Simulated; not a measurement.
A set of 12 reactions (ligand exchange), with CCSD(T)/CBS values in kJ/mol:

| reaction | ΔE |
| --- | --- |
| `[AlH2][CH2]C[TeH]` + `C[SiH2]N` → `C[SiH2][NH][AlH2]` + `CC[TeH]` | -122.1 |
| `[F][GaH][CH2]S` + `O[SiH3]` → `[F][GaH][O][SiH3]` + CH₃SH | -82.9 |
| `B[O][Al]([OH])[F]` + H₂Se → `[OH][Al]([F])[SeH]` + `BO` | 10.4 |
| `[SiH3][O][Zn][O][SiH3]` + `O[SiH](F)[SeH]` → `F[SiH]([SeH])O[SiH3]` + `[OH][Zn][O][SiH3]` | 5.3 |
| `BN(C)[SiH2]S` + `O[SiH2][SiH3]` → `[SiH3][SiH2]O[SiH2]S` + `BNC` | -81.9 |
| `C[N]([SiH3])[AlH][F]` + CH₃SH → `C[S][AlH][F]` + `CN[SiH3]` | -7.8 |
| `B[SiH](Cl)BN` + `CCN` → `CCNBN` + `B[SiH2]Cl` | -95.1 |
| `[OH][Al]([Cl])[Cl]` + H–F → `[OH][Al]([F])[Cl]` + HCl | -19.2 |
| `FB1OC1[SiH2]Cl` + `N[Si](F)(F)Cl` → `F[Si](F)(Cl)N[SiH2]Cl` + `FB1CO1` | -66.9 |
| `BN(C)[SiH2]S` + `C[SeH]` → `C[Se][SiH2]S` + `BNC` | -33.7 |
| `F[SiH2][InH2]` + `C=N` → `C=N[SiH2]F` + `[InH3]` | -33.4 |
| `O[SiH2][SeH]` + `C=C[SiH2]N` → `C=C[SiH2]N[SiH2]O` + H₂Se | -8.3 |

Isolated molecules relaxed with PBE0-D4/def2-TZVP; ΔE leaves out vibrations. CBS: MP2 limit from def2 TZ/QZ plus the TZ coupled-cluster correction, frozen cores. This one scheme is used for every species. Functionals use def2-TZVPP. B3LYP here is the variant with VWN-RPA as its local correlation; programs differ in this. def2 core potentials past Kr. For Ga, In, Se, Te outer-core shells are correlated without core-valence functions, which leaves a few kJ/mol of doubt a bond. Scalar relativity is left out up to krypton. Each species was taken in one conformer, which may not be the lowest. Close contacts that the SMILES don't draw, and that count in the energies: S···Ga 2.77 Å in `[F][GaH][CH2]S`.

**Question.** Give the mean, mean absolute and largest difference (level minus CCSD(T)/CBS, kJ/mol) for: PBE-D4, PBE0-D4, B3LYP-D4, ωB97M-V, B2PLYP, r2SCAN, B3LYP, MP2/def2-TZVPP, SCS-MP2/def2-TZVPP, CCSD/def2-TZVPP, MP2/def2-QZVPP, SCS-MP2/def2-QZVPP, MP2/CBS(def2), CCSD/CBS(def2). (An estimate is asked.)

**Answer.** The program gave:
```
             level  mean  mean absolute  largest
            PBE-D4   2.7            7.6     12.1
           PBE0-D4   1.2            4.9     -8.0
          B3LYP-D4  -1.7            2.9      7.0
           ωB97M-V  -0.7            1.9     -6.3
            B2PLYP  -1.7            3.7     -9.0
            r2SCAN  -0.2            2.4      5.2
             B3LYP  -1.1            4.7     -8.5
    MP2/def2-TZVPP  -1.3            3.2     -7.7
SCS-MP2/def2-TZVPP  -2.1            5.4    -11.6
   CCSD/def2-TZVPP  -1.0            4.4     -9.3
    MP2/def2-QZVPP  -1.3            2.0     -6.4
SCS-MP2/def2-QZVPP  -2.2            4.2     -9.7
     MP2/CBS(def2)  -1.0            2.3     -5.6
    CCSD/CBS(def2)  -0.7            1.6     -3.6
```

The largest T1 diagnostic in the set is 0.016, for `[OH][Zn][O][SiH3]` (customary mark 0.02).

CCSD(T)/CBS is a level of theory with its own doubt, and the functionals carry their triple-zeta basis error, so these figures describe this set and don't rank the functionals.

Wall-clock times of runs on species here (2 to 15 atoms): PBE-D4/def2-TZVPP single point (44 runs), 0.2 to 8 s each on 2 to 4 threads, plus one NVIDIA H100 GPU for 3 of the runs; B3LYP-D4/def2-TZVPP single point (44 runs), 0.25 to 11 s each on 2 to 4 threads, plus one NVIDIA H100 GPU for 3 of the runs; wB97M-V/def2-TZVPP single point (44 runs), 0.55 to 74 s each on 2 to 4 threads, plus one NVIDIA H100 GPU for 3 of the runs; CCSD(T)/def2-QZVPP single point (11 runs), 0.75 s to 2.6 min each on 2 to 4 threads, plus one NVIDIA H100 GPU for 4 of the runs; PBE0-D4/def2-TZVP relaxation (44 runs), 0.65 s to 2.9 min each on 2 to 4 threads, plus one NVIDIA H100 GPU for 4 of the runs; PBE0-D4/def2-TZVP vibrational analysis (35 runs), 1.2 s to 5.3 min each on 2 to 4 threads, plus one NVIDIA H100 GPU for 3 of the runs. They ran on various AMD EPYC, Arm Neoverse and Intel Xeon processors (where recorded). Some hosts and some GPUs were shared with other jobs. The program was a development build.
